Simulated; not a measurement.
Reaction (substitution at a C–B bond): `OBCO` + `CBN` → `CBNCO` + `BO`

Calculated with an electronic-structure code (gas phase, PBE0-D4/def2-TZVP geometries, no zero-point term in ΔE). CCSD(T)/CBS adds triple-zeta CCSD(T) − MP2 to the extrapolated MP2 energy (def2 sets, frozen cores). This one scheme is used for every species. One conformer a species, not always the lowest.

`OBCO`:

Z-matrix (Å, degrees):
```
C
B 1 1.561
O 1 1.413 2 115.9
H 1 1.102 2 108.3 3 123.7
H 1 1.102 2 108.3 3 -123.7
O 2 1.357 1 116.8 3 0.0
H 2 1.202 1 122.4 3 -180.0
H 3 0.961 1 107.7 2 -0.0
H 6 0.959 2 114.6 1 180.0
```

`CBN`:

```xyz
9

C     0.360    0.992   -0.520
B    -0.407    0.000    0.423
N    -0.181   -1.372    0.388
H     0.906    1.735    0.073
H    -0.348    1.565   -1.128
H     1.073    0.511   -1.196
H    -1.221    0.399    1.212
H    -0.662   -2.024    0.983
H     0.479   -1.806   -0.236
```

`CBNCO`:

Z-matrix (Å, degrees):
```
C
B 1 1.567
H 1 1.095 2 110.3
H 1 1.095 2 110.4 3 -116.1
H 1 1.094 2 114.4 3 121.9
N 2 1.394 1 122.2 3 -121.4
H 2 1.203 1 121.3 3 58.6
C 6 1.435 2 126.4 1 -179.0
H 6 1.011 2 120.1 1 -1.3
O 8 1.405 6 112.9 2 113.3
H 8 1.095 6 107.3 2 -10.5
H 8 1.093 6 110.9 2 -129.2
H 10 0.962 8 107.7 6 -60.6
```

`BO`:

Cartesian coordinates in Å:
```
B -0.302 0.121 0.267
O 0.947 -0.213 -0.114
H -0.455 0.418 1.416
H -1.206 0.115 -0.525
H 1.016 -0.442 -1.044
```

```csv
species,MP2/def2-TZVPP energy (Eh)
`OBCO`,-216.07608
`CBN`,-121.09542
`CBNCO`,-235.43357
`BO`,-101.72308
```

Problem. Work out ΔE.

Solution. ΔE = (-235.43357) + (-101.72308) − (-216.07608) − (-121.09542) = 0.01485 Eh = +39.0 kJ/mol. CCSD(T)/CBS gives +42.2 kJ/mol.

Largest T1 diagnostic among the species: 0.014.

Wall times of runs on species here (5 to 13 atoms): PBE0-D4/def2-TZVPP single point (4 runs), 0.65 to 2.1 s each on 2 to 4 threads; PBE0-D4/def2-TZVP relaxation (4 runs), 3.9 to 49 s each on 2 to 4 threads; CCSD(T)/def2-TZVPP single point (4 runs), 2.5 s to 2.7 min each on 2 to 4 threads; PBE0-D4/def2-TZVP vibrational analysis (3 runs), 13 to 75 s each on 2 threads. The processor was Arm Neoverse V2 (where recorded). Some hosts were shared, and the program was a development build.
